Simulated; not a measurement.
A set of 12 reactions (ligand exchange), with CCSD(T)/CBS values in kJ/mol:

```
                                                                                  reaction      ΔE
                                       `[BH2][GeH2][O]C` + `N#CO` → `BOC#N` + `C[O][GeH3]`  -134.7
 `[CH3][AlH][CH2][GeH3]` + `[SiH3]N[SiH3]` → `[CH3][AlH][N]([SiH3])[SiH3]` + `[CH3][GeH3]`  -101.9
                           `O[SiH2]S[SiH2][SiH3]` + `CSS` → `CSS[SiH2][SiH3]` + `O[SiH2]S`    -0.3
                                               `CCO[SiH2]Cl` + `SS` → `SS[SiH2]Cl` + `CCO`    44.4
                                     `Cl[SiH2][SeH]` + `P[SeH]` → `P[Se][SiH2][SeH]` + HCl    22.0
                        `O=C[Se][GeH3]` + `OC#C[SiH3]` → `[SiH3]C#C[O][GeH3]` + `O=C[SeH]`    26.7
       `O[SiH2][SiH2][SnH3]` + `F[Si](S)(Cl)Cl` → `O[SiH2]S[Si](F)(Cl)Cl` + `[SiH3][SnH3]`   -76.7
`[AlH2][SiH]([SiH3])[SiH3]` + `O[SiH](O)Br` → `O[SiH](Br)[O][AlH2]` + `[SiH3][SiH2][SiH3]`  -145.0
                          `OC(S)S[SiH3]` + `[OH][Ge][Cl]` → `[SiH3][O][Ge][Cl]` + `OC(S)S`   -37.1
                                      `[AlH2][SeH]` + `C=C=C=N` → `C=C=C=[N][AlH2]` + H₂Se    15.6
                `FC#C[SiH3]` + `[OH][GeH]([OH])[OH]` → `[OH][GeH]([OH])[O][SiH3]` + `C#CF`   -57.8
                                     `[CH3][AlH][CH2]S` + H₂Te → `[CH3][AlH][TeH]` + CH₃SH  -111.3
```

Computed with an electronic-structure code on PBE0-D4/def2-TZVP structures; ΔE is electronic, products minus reactants. CBS: MP2 limit from def2 TZ/QZ plus the TZ coupled-cluster correction, frozen cores. This one scheme is used for every species. DFT in def2-TZVPP. B3LYP here is the variant with VWN-RPA as its local correlation; programs differ in this. Elements past krypton have def2 core potentials. For Br, Ge, Se, Sn, Te outer-core shells are correlated without core-valence functions, which leaves a few kJ/mol of doubt a bond. Scalar relativity is left out up to krypton. One conformer a species, not always the lowest. Close contacts that the SMILES don't draw, and that count in the energies: S···Al 2.50 Å in `[CH3][AlH][CH2]S`.

Question: Give the mean, mean absolute and largest difference (level minus CCSD(T)/CBS, kJ/mol) for: PBE-D4, PBE0-D4, B3LYP-D4, ωB97X-V, ωB97M-V, PBE, B3LYP, HF/def2-TZVPP, SCS-MP2/def2-TZVPP, CCSD/def2-TZVPP, HF/def2-QZVPP, MP2/def2-QZVPP, HF/CBS(def2), MP2/CBS(def2). (Estimate.)

Answer: Computed: 
| level | mean | mean absolute | largest |
| --- | --- | --- | --- |
| PBE-D4 | 5.6 | 8.8 | 25.2 |
| PBE0-D4 | 4.0 | 5.8 | 18.8 |
| B3LYP-D4 | -2.0 | 3.5 | -12.0 |
| ωB97X-V | 0.6 | 2.5 | 6.7 |
| ωB97M-V | 0.1 | 3.1 | 8.8 |
| PBE | 6.6 | 8.7 | 23.7 |
| B3LYP | -0.3 | 5.7 | 12.0 |
| HF/def2-TZVPP | -6.4 | 14.1 | -26.8 |
| SCS-MP2/def2-TZVPP | -4.0 | 5.4 | -11.5 |
| CCSD/def2-TZVPP | -1.0 | 3.3 | 7.4 |
| HF/def2-QZVPP | -7.1 | 15.3 | -29.6 |
| MP2/def2-QZVPP | -3.2 | 3.5 | -8.8 |
| HF/CBS(def2) | -7.3 | 15.5 | -29.9 |
| MP2/CBS(def2) | -2.7 | 3.6 | -9.0 |

The largest T1 diagnostic in the set is 0.016, for `C=C=C=[N][AlH2]` (customary mark 0.02).

CCSD(T)/CBS is a level of theory with its own doubt, and the functionals carry their triple-zeta basis error, so these figures describe this set and don't rank the functionals.

Wall-clock times of runs on species here (2 to 15 atoms): PBE-D4/def2-TZVPP single point (48 runs), 0.25 to 18 s each on 2 to 4 threads, plus one NVIDIA H100 GPU for 2 of the runs; B3LYP-D4/def2-TZVPP single point (48 runs), 0.25 to 24 s each on 2 to 4 threads, plus one NVIDIA H100 GPU for 2 of the runs; wB97X-V/def2-TZVPP single point (48 runs), 0.6 to 30 s each on 2 to 4 threads, plus one NVIDIA H100 GPU for 2 of the runs; CCSD(T)/def2-QZVPP single point (10 runs), 0.95 to 27 s each on 2 to 4 threads, plus one NVIDIA H100 GPU for 5 of the runs; PBE0-D4/def2-TZVP relaxation (48 runs), 0.65 s to 3.4 min each on 2 to 4 threads, plus one NVIDIA H100 GPU for 3 of the runs; PBE0-D4/def2-TZVP vibrational analysis (35 runs), 1.5 s to 7.7 min each on 2 to 4 threads. They ran on various AMD EPYC, Arm Neoverse and Intel Xeon processors (where recorded). Some hosts and some GPUs were shared with other jobs. The program was a development build.
